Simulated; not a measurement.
Reactions of `C[O][Bi]([CH3])[F]`.

Computed with an electronic-structure code on PBE0-D4/def2-TZVP structures; ΔE is electronic, products minus reactants. CCSD(T)/CBS adds triple-zeta CCSD(T) − MP2 to the extrapolated MP2 energy (def2 sets, frozen cores). This one scheme is used for every species, atoms too. For atomizations the MP2-based limit and the directly extrapolated one differ by several kJ/mol either way, and by 10 to 25 for some Ge, Se and Sn compounds, so smaller differences from it don't rank the levels. DFT in def2-TZVPP. No spin–orbit coupling; open shells (•) take unrestricted orbitals. Spin–orbit coupling would lower the free atoms: a little for C, F, O; strongly for Bi. Elements past krypton have def2 core potentials. For Bi outer-core shells are correlated without core-valence functions, so the limit isn't a true one: a few kJ/mol of doubt a bond, and 10 to 20 or more in all where bonds break to atoms. Each species was taken in one conformer, which may not be the lowest.

```tsv
reaction	HF/CBS(def2) (kJ/mol)	ωB97M-V (kJ/mol)	MP2/CBS(def2) (kJ/mol)	CCSD/CBS(def2) (kJ/mol)
`C[O][Bi]([CH3])[F]` + HCl → `[CH3][Bi]([F])[Cl]` + CH₃OH	-92	-74	-71	-75
`C[O][Bi]([CH3])[F]` + tert-butanol → `C[O][Bi]([CH3])[O]C(C)(C)C` + H–F	73	44	24	40
`C[O][Bi]([CH3])[F]` + CH₄ → `[CH3][Bi]([CH3])[F]` + CH₃OH	46	51	54	49
`C[O][Bi]([CH3])[F]` + `SCBCl` → `[CH3][Bi]([F])[Cl]` + `COBCS`	-146	-133	-127	-132
`C[O][Bi]([CH3])[F]` + HCl → `C[O][Bi]([F])[Cl]` + CH₄	-145	-136	-139	-133
`C[O][Bi]([CH3])[F]` + H–F → `[CH3][Bi]([F])[F]` + CH₃OH	-54	-40	-24	-35
`C[O][Bi]([CH3])[F]` + H–F → `C[O][Bi]([F])[F]` + CH₄	-116	-107	-98	-100
`C[O][Bi]([CH3])[F]` → Bi• + 2 C• + F• + 6 H• + O•	2641	3852	3929	3796
```

Give the CCSD(T)/CBS values in the same order. (Best estimate.)

Computed: -71, 33, 51, -130, -133, -31, -99, 3869 kJ/mol.

Largest T1 diagnostic: 0.016, for `C[O][Bi]([F])[F]`.

Wall times of runs on species here (2 to 24 atoms): PBE0-D4/def2-TZVPP single point (14 runs), 0.15 to 21 s each on 2 to 4 threads, plus one NVIDIA H100 GPU for one of the runs; PBE0-D4/def2-TZVP vibrational analysis (11 runs), 1.2 s to 2.8 min each on 2 to 4 threads. They ran on various AMD EPYC, Arm Neoverse and Intel Xeon processors (where recorded). Some hosts and some GPUs were shared with other jobs. The program was a development build.
